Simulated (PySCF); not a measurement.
**Structure from NMR data**

An unknown has the formula C7H11N. Its calculated NMR data are:

1H NMR (500 MHz, computed): δ 6.65 (m, 1H), 5.76 (br s, 1H), 5.69 (m, 1H), 5.56 (m, 1H), 5.35 (br s, 1H), 5.30 (m, 1H), 5.22 (m, 1H), 3.77 (s, 2H), 0.71 (br s, 2H).

13C{1H} NMR (computed): δ 160.5 (C), 158.9 (C), 145.6 (CH), 125.1 (CH2), 123.5 (CH2), 117.7 (CH2), 52.3 (CH2).

PySCF 2.14 calculation with NMR shieldings at PBE0/pcSseg-1/GIAO and geometry: GFN2-xTB; one computed conformer, non-relativistic, no solvent model, averaged over atoms made equivalent by symmetry, fast rotation or ring inversion.

Shifts are taken against calculated references (same method and geometry level): 1H (σ = 31.72 ppm), 13C (σ = 186.93 ppm) vs TMS.

Which of these isomers gave the spectra?
A. N#CC1CCCCC1
B. C[C@H]1C[C@@H](CC#N)C1
C. C=CC(=C)C(=C)CN
D. C=N[C@@H]1CC[C@@H]2C[C@@H]21
E. C=C(C)/C=N\C(=C)C
F. C(=C\[C@H]1CN1)/C1CC1

## Answers

C. 

The formula gives 3 degrees of unsaturation (no ring in the answer). 7 carbon signals for 7 carbons: no two carbons are equivalent. Carbon types of the structure: 2 × C, 1 × CH, 4 × CH2, leaving 2 H on heteroatoms. δC 160.5, 158.9: fully substituted alkene carbon; the olefinic region. δC 145.6: alkene CH; the olefinic region. δC 125.1, 123.5, 117.7: terminal =CH2 carbon; the olefinic region. δC 52.3: allylic sp3 CH2 bonded to N; the inductive effect lowers its shielding. δH 5.76, 5.69, 5.56, 5.35, 5.30, 5.22: hydrogen on a terminal =CH2 carbon; a vinylic proton, deshielded by the sp2 carbon and the C=C anisotropy.

The others: C=N[C@@H]1CC[C@@H]2C[C@@H]21 would give 11 signals for carbon-bound and other non-exchanging H, not 8; C=C(C)/C=N\C(=C)C would give 7 signals for carbon-bound and other non-exchanging H, not 8; C[C@H]1C[C@@H](CC#N)C1 would give 6 carbon signals, not 7; C(=C\[C@H]1CN1)/C1CC1 would give 10 signals for carbon-bound and other non-exchanging H, not 8; N#CC1CCCCC1 would give 5 carbon signals, not 7.

The OH or NH signal is concentration- and solvent-dependent in practice; the value given is the gas-phase one. Shifts are as computed. Against solution values, carbons near 30 ppm lie about +3 ppm off and those near 130 ppm about +5 ppm. Of 1211 compounds with measured shifts, 218 miss one by over three times the rms of a fit or turn the order of signals round; such compounds aren't used in these exercises. No couplings were computed; multiplicities are counted from neighbouring protons, with m where these are inequivalent, close in shift, in a saturated or five-membered ring or joined by F or P, and br s for small geminal =CH2 splittings.

Time and hardware: 6 timed runs behind this (PBE0/pcSseg-1 NMR shielding; inputs of 19 atoms) needed 27 to 40 s of wall time each (median 31 s), on one thread of Arm Neoverse V1 (where recorded). Some hosts were shared with other jobs.
